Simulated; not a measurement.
Ligand exchange: C3H4 + SiH(CH3)2(SiH3) → C2H4Si + SiH(CH3)3

Gas-phase species: C3H4 (propyne) `C#CC`, singlet; SiH(CH3)2(SiH3), singlet; C2H4Si (ethynylsilane) `C#C[SiH3]`, singlet; SiH(CH3)3 (trimethylsilane), singlet. The partners trade CH3 for SiH3: C–CH3 and Si–SiH3 bonds give way to C–SiH3 and Si–CH3.

Shapes, held fixed at every level: PBE0-D4/def2-TZVP. Programs: an electronic-structure code. The zero-point and thermal change to 298 K, harmonic and unscaled (PBE0-D4/def2-TZVP), is -1.9 kJ/mol.

| level | kind | ΔH(298 K) (kJ/mol) | less CCSD(T)/CBS estimate |
| --- | --- | --- | --- |
| HF/def2-SVP | Hartree–Fock | -53.6 | +7.0 |
| HF/def2-TZVPP | Hartree–Fock | -64.2 | -3.6 |
| r2SCAN-D4/def2-TZVPP | meta-GGA | -53.0 | +7.6 |
| MP2/def2-TZVPP | perturbation theory | -67.1 | -6.5 |
| CCSD(T)/def2-SVP | coupled cluster or CI | -46.1 | +14.5 |
| CCSD/def2-SVP | coupled cluster or CI | -46.4 | +14.2 |
| CCSD(T)/CBS estimate | coupled cluster or CI | -60.6 | 0.0 |

The highest level, CCSD(T)/CBS estimate, gives ΔH(298 K) = -60.6 kJ/mol; the levels span -67.1 to -46.1. The column of differences is taken from that level and isn't an error. No measured value is set beside it here. The CBS estimate extrapolates MP2 from def2-TZVPP and def2-QZVPP and adds CCSD(T) − MP2 in the triple-zeta set, cores frozen.

Cost: 19 of the runs behind this (inputs of 7 to 14 atoms) needed 0.45 s to 4.1 min of wall time each (median 7 s), on 2 to 4 threads of Arm Neoverse V1 or Intel Xeon Platinum 8581C (where recorded). Some hosts were shared, so the times are rough. The program was a development build.
